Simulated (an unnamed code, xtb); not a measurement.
Species: GaCl3, net charge 0, singlet state. SMILES: [Cl][Ga]([Cl])[Cl]

Atoms: Cl1, Ga2, Cl3, Cl4. Bonds: Cl1-Ga2, Ga2-Cl3, Ga2-Cl4.

Optimised bond lengths (Å) and angles (degrees) at several levels: GFN-FF with xtb; GFN2-xTB with xtb; HF/def2-TZVP with the unnamed code; r2SCAN/def2-TZVP with the unnamed code; PBE0/def2-TZVP with the unnamed code.

```json
[
 {"coordinate": "Cl1-Ga2", "GFN-FF": "2.151", "GFN2-xTB": "2.089", "HF/def2-TZVP": "2.121", "r2SCAN/def2-TZVP": "2.111", "PBE0/def2-TZVP": "2.113"},
 {"coordinate": "Ga2-Cl3", "GFN-FF": "2.151", "GFN2-xTB": "2.089", "HF/def2-TZVP": "2.121", "r2SCAN/def2-TZVP": "2.111", "PBE0/def2-TZVP": "2.113"},
 {"coordinate": "Cl1-Ga2-Cl3", "GFN-FF": "120.0", "GFN2-xTB": "120.0", "HF/def2-TZVP": "120.0", "r2SCAN/def2-TZVP": "120.0", "PBE0/def2-TZVP": "120.0"}
]
```
